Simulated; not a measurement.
The numbers below are computed, except where a source is named.
The mean radii <r> (bohr) of the occupied orbitals of an atom or ion are listed with their occupations. Level of theory: scalar-relativistic Kohn-Sham, LB94 model potential, spin-polarised, spherical densities, finite nucleus; Fermi nuclear charge, rms radius of each element as measured or else 0.836 A^(1/3) + 0.57 fm (a radial shooting solver on a logarithmic mesh with Libxc functionals).

| orbital | occ. | <r> |
|---|---|---|
| 1s down | 1 | 0.01299 |
| 1s up | 1 | 0.01299 |
| 2s down | 1 | 0.05450 |
| 2s up | 1 | 0.05450 |
| 2p down | 3 | 0.05121 |
| 2p up | 3 | 0.05121 |
| 3s up | 1 | 0.1402 |
| 3s down | 1 | 0.1401 |
| 3p up | 3 | 0.1449 |
| 3p down | 3 | 0.1447 |
| 3d up | 5 | 0.1318 |
| 3d down | 5 | 0.1317 |
| 4s up | 1 | 0.2934 |
| 4s down | 1 | 0.2936 |
| 4p up | 3 | 0.3128 |
| 4p down | 3 | 0.3132 |
| 4d up | 5 | 0.3162 |
| 4d down | 5 | 0.3167 |
| 4f up | 6 | 0.2953 |

Name the element and its charge. Open shells, if any, are filled with parallel spins first.

Answer. Z = 95, americium, charge +43: Am43+ in [Kr] 4d10 4f6. The 1s radius gives Z: for a bare nucleus <r> = (2 gamma + 1)/(2Z) with gamma = sqrt(1 - (Z/c)^2), 0.01285 bohr for Z = 95, and screening makes it slightly larger (0.01299 here). The occupations add up to 52, and the charge is Z minus that.

The calculation behind this took 0.26 s of wall time on one thread (processor not recorded).
